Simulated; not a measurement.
C₂H₅CuO⁺, that is Cu(C2H4)(OH) with one electron fewer. Charge 1, multiplicity 2. Geometry PBE0-D4/def2-SVP.

Cartesian coordinates in Å:
```
Cu -0.002 0.762 0.521
C 0.474 -1.122 -0.414
C -0.693 -0.660 -0.944
H 1.439 -0.926 -0.900
H 0.478 -1.826 0.429
H -1.666 -0.973 -0.545
H -0.705 -0.072 -1.872
O 0.010 2.260 1.531
H 0.665 2.557 2.193
```

(1) Estimate the α-spin orbital energies around the gap (eV) with PBE-D4/def2-TZVP, PBE0-D4/def2-TZVP.

Results:

(1) 
```tsv
orbital	PBE-D4/def2-TZVP	PBE0-D4/def2-TZVP
HOMO−5	-14.22	-15.86
HOMO−4	-13.77	-15.80
HOMO−3	-13.69	-15.55
HOMO−2	-13.66	-15.54
HOMO−1	-13.55	-15.09
HOMO	-12.88	-14.46
LUMO	-8.01	-6.88
LUMO+1	-6.59	-5.49
LUMO+2	-4.27	-3.05
LUMO+3	-3.90	-3.00
LUMO+4	-3.51	-2.49
LUMO+5	-3.44	-2.38
β HOMO	-12.63	-14.22
β LUMO	-12.15	-10.53
```

Cost: of two timed runs behind this (inputs of 9 atoms), the shorter needed 5.5 s of wall time and the longer 15 s, on 4 threads of Arm Neoverse N1. The hosts were shared, so the times are rough. The program was a development build.
